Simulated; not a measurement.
The aim was a calculation of Ga (SMILES [Ga]), doublet with PBE/6-31G** in the program.

Here is a job for the program.
Input:
```yaml
crystal:
  periodic: [false, false, false]
  atoms:
    - {symbol: Ga, position_ang: [0.00000000, 0.00000000, 0.00000000]}
basis:
  gaussian:
    orbitals: 6-31G__.json
hamiltonian:
  xc: pbe
magnetization: {spin_polarized: true, initial_magnetization: 1}
kpoints:
  mp_grid: {grid: [1, 1, 1]}
```
The basis file holds 6-31G** in the JSON format of the Basis Set Exchange.

It wrote (shortened):

```
Error: invalid value for `basis.gaussian`: such a run doesn't read kpoints; remove what it names
```

Task: Why isn't this the intended calculation, and what should change?

Result: A plane-wave key was typed in a Gaussian-basis run. The program stops before any SCF cycle: `Error: invalid value for 'basis.gaussian': such a run doesn't read kpoints; remove what it names`. Mend: drop it.
```diff
 magnetization: {spin_polarized: true, initial_magnetization: 1}
-kpoints:
-  mp_grid: {grid: [1, 1, 1]}
```
The mended run converges to -1924.24987 Eh.
